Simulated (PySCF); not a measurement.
## PySCF run on GeSe⁺

The script input.py:

```python
from pyscf import gto, dft

mol = gto.M(
    atom='Ge 0 0 0; Se 0 0 2.731',
    basis='cc-pvdz-dk',
    charge=1,
    spin=1,
    symmetry=True,
    verbose=4,
)
mf = dft.ROKS(mol, xc='bp86')
mf = mf.sfx2c1e()
mf.kernel()
mf.analyze()
print('orbital energies (hartree):', mf.mo_energy[..., max(0, mol.nelec[1]-3):mol.nelec[0]+3].round(4))
```

```bash
$ python input.py
```

It prints (some set-up lines and the per-cycle HOMO/LUMO lines with their warnings removed):

```
PySCF version 2.14.0

[INPUT] Symbol           X                Y                Z      unit          X                Y                Z       unit  Magmom
[INPUT]  1 Ge     0.000000000000   0.000000000000   0.000000000000 AA    0.000000000000   0.000000000000   0.000000000000 Bohr   0.0
[INPUT]  2 Se     0.000000000000   0.000000000000   2.731000000000 AA    0.000000000000   0.000000000000   5.160842046187 Bohr   0.0

nuclear repulsion = 210.818310318916
point group symmetry = Coov
symmetry origin: [0.        0.        2.6586156]
symmetry axis x: [1. 0. 0.]
symmetry axis y: [0. 1. 0.]
symmetry axis z: [0. 0. 1.]
num. orbitals of irrep A1 = 22
num. orbitals of irrep E1x = 12
num. orbitals of irrep E1y = 12
num. orbitals of irrep E2x = 4
num. orbitals of irrep E2y = 4
number of shells = 12
number of NR pGTOs = 154
number of NR cGTOs = 54
basis = cc-pvdz-dk
ecp = {}

******** <class 'pyscf.x2c.sfx2c1e.sfX2C1eSymAdaptedROKS'> ********
method = sfX2C1eSymAdaptedROKS
initial guess = minao
damping factor = 0
level_shift factor = 0
DIIS = <class 'pyscf.scf.diis.CDIIS'>
SCF conv_tol = 1e-09
SCF max_cycles = 50
num. doubly occ = 32  num. singly occ = 1
XC functionals = bp86

grids dens level: 3

******** <class 'pyscf.x2c.sfx2c1e.SpinFreeX2CHelper'> ********
approx = 1e
xuncontract = 1
Freeze 0 electrons in irreps []
    65 free electrons in irreps A1 E1x E1y E2x E2y
tot grids = 41064
init E= -4529.00951518799
cycle= 1 E= -4528.68409383044  delta_E= 0.325  |g|= 0.471  |ddm|= 0.884
cycle= 2 E= -4525.54317272523  delta_E= 3.14  |g|= 1.65  |ddm|= 2.04
cycle= 3 E= -4528.73273473843  delta_E= -3.19  |g|= 0.362  |ddm|= 1.95
cycle= 4 E= -4528.64054918542  delta_E= 0.0922  |g|= 0.297  |ddm|= 1.23
cycle= 5 E= -4528.77957373842  delta_E= -0.139  |g|= 0.229  |ddm|= 1.21
cycle= 6 E= -4528.6884662611  delta_E= 0.0911  |g|= 0.182  |ddm|= 0.883
cycle= 7 E= -4528.79160219576  delta_E= -0.103  |g|= 0.19  |ddm|=  1.2
cycle= 8 E= -4528.68123661436  delta_E= 0.11  |g|= 0.154  |ddm|= 1.21
cycle= 9 E= -4528.75684597567  delta_E= -0.0756  |g|= 0.276  |ddm|= 0.886
cycle= 10 E= -4528.69195790638  delta_E= 0.0649  |g|= 0.14  |ddm|= 0.881
[30 cycles left out]
cycle= 41 E= -4528.74712563869  delta_E= -0.0546  |g|= 0.319  |ddm|= 0.884
cycle= 42 E= -4528.69520633414  delta_E= 0.0519  |g|= 0.055  |ddm|= 1.21
cycle= 43 E= -4528.72283380627  delta_E= -0.0276  |g|= 0.362  |ddm|= 1.22
cycle= 44 E= -4528.70325552713  delta_E= 0.0196  |g|= 0.0489  |ddm|= 0.879
cycle= 45 E= -4528.70697848721  delta_E= -0.00372  |g|= 0.384  |ddm|= 0.88
cycle= 46 E= -4528.70375327366  delta_E= 0.00323  |g|= 0.0336  |ddm|= 0.878
cycle= 47 E= -4528.71044277825  delta_E= -0.00669  |g|= 0.384  |ddm|= 0.878
cycle= 48 E= -4528.70377264432  delta_E= 0.00667  |g|= 0.0335  |ddm|= 0.878
cycle= 49 E= -4528.71805445886  delta_E= -0.0143  |g|= 0.371  |ddm|= 0.878
cycle= 50 E= -4528.7041254061  delta_E= 0.0139  |g|= 0.0306  |ddm|= 0.878
SCF not converged.
SCF energy = -4528.7041254061
**** SCF Summaries ****
Total Energy =                       -4528.704125406096864
Nuclear Repulsion Energy =             210.818310318916161
One-electron Energy =                -6704.188430989976041
Two-electron Energy =                 1964.665995264963612
Two-electron Coulomb Energy =         2133.786411252484868
DFT Exchange-Correlation Energy =     -169.120415987521199
Wave-function symmetry = Coov
single occ                     0    1    0    0    0
**** MO energy ****
                          Roothaan           | alpha              | beta
[22 lines left out]
MO #23  (A1  #11) energy= -2.21447729402079  | -1.91293549415976  | -1.91035479625706  occ= 2
MO #24  (A1  #12) energy= -1.32582203682028  | -1.54330563151214  | -1.54323392069477  occ= 2
MO #25  (E2x #2 ) energy= -1.3251273487102   | -1.55144469589254  | -1.55129822189751  occ= 2
MO #26  (E2y #2 ) energy= -1.3251273487102   | -1.55144656217253  | -1.55130054204808  occ= 2
MO #27  (E1x #6 ) energy= -1.3202474556874   | -1.54575663491756  | -1.54556680697968  occ= 2
MO #28  (E1y #6 ) energy= -1.3202474556874   | -1.54511560063106  | -1.54507842284918  occ= 2
MO #29  (A1  #13) energy= -0.891963625864643 | -0.700186564212547 | -0.67331678843707  occ= 2
MO #30  (A1  #14) energy= -0.670384655362439 | -0.782922089432915 | -0.779933905781564 occ= 2
MO #31  (A1  #15) energy= -0.488612158334292 | -0.408998597782981 | -0.398901594285777 occ= 2
MO #32  (E1y #7 ) energy= -0.485694968238709 | -0.298379155577078 | -0.286142833503079 occ= 2
MO #33  (E1x #7 ) energy= -0.344666040137568 | -0.464311029865043 | -0.459101103504075 occ= 1
MO #34  (E1x #8 ) energy= -0.485694968238709 | -0.342174899358144 | -0.288010754745052 occ= 0
MO #35  (E1y #8 ) energy= -0.344666040137568 | -0.459159336374578 | -0.458037065504993 occ= 0
MO #36  (A1  #16) energy= -0.29800035939447  | -0.343360544475583 | -0.33861151346006  occ= 0
[18 lines left out]
 ** Mulliken pop on meta-lowdin orthogonal AOs  **
 ** Mulliken pop  **
pop of  0 Ge 1s           2.00000
pop of  0 Ge 2s           2.00000
pop of  0 Ge 3s           1.99989
pop of  0 Ge 4s           1.98377
pop of  0 Ge 5s           0.00603
pop of  0 Ge 2px          2.00000
pop of  0 Ge 2py          2.00000
pop of  0 Ge 2pz          2.00000
pop of  0 Ge 3px          1.99998
pop of  0 Ge 3py          1.99997
pop of  0 Ge 3pz          1.99996
pop of  0 Ge 4px          0.96089
[42 lines left out]
 ** Mulliken atomic charges  **
charge of    0Ge =      0.50182
charge of    1Se =      0.49818
Dipole moment(X, Y, Z, Debye):  0.00000, -0.00000,  6.23228
orbital energies (hartree): [-0.6704 -0.4886 -0.4857 -0.3447 -0.4857 -0.3447 -0.298 ]
```

In short: not converged: SCF after 50 cycles.

Wall time 17 s on one thread of a shared host.

The run did not converge; its numbers are not results. The dipole of an ion depends on the origin.
